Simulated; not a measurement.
The numbers below are computed, except where a source is named.
Dispersion coefficients C6 (hartree bohr^6) between ground-configuration atoms and ions, from the Casimir-Polder integral (3/pi) of alpha_A(iw) alpha_B(iw). Code: a radial shooting solver on a logarithmic mesh with Libxc functionals. Model: non-relativistic Kohn-Sham, LB94 model potential, spin-polarised, spherical densities, point nucleus; open shells are filled with parallel spins first (spin-orbit coupling, left out, can overturn this in heavy ions). Response by self-consistent Sternheimer equations with the Hartree and adiabatic LDA kernel. For heavy and open-shell atoms this level of theory can miss by tens of per cent.

C6     Cd3+     He+     Ti     Rb     As      H    C3+
Cd3+  16.02
He+   1.351  0.1143
Ti    74.01   6.325  856.6
Rb    101.0   8.619   1384   2493
As    51.38   4.394  444.1  655.6  259.3
H     8.930  0.7661  76.93  112.4  45.41  7.973
C3+   4.805  0.4106  43.75  65.43  25.00  4.367  2.420

Static polarisabilities (bohr^3): Cd3+ ([Kr] 4d9) 3.591, He+ (1s1) 0.3057, Ti ([Ar] 3d2 4s2) 82.87, Rb ([Kr] 5s1) 205.6, As ([Ar] 3d10 4s2 4p3) 31.17, H (1s1) 5.200, C3+ ([He] 2s1) 3.213. The combination rule 2 Ca Cb / ((alpha_b/alpha_a) Ca + (alpha_a/alpha_b) Cb) gives 45.42 for H-As, against 45.41 from the integral.

Cost: 7 timed runs behind this needed 0.06 to 0.92 s of wall time each (median 0.6 s), on one thread (processor not recorded).
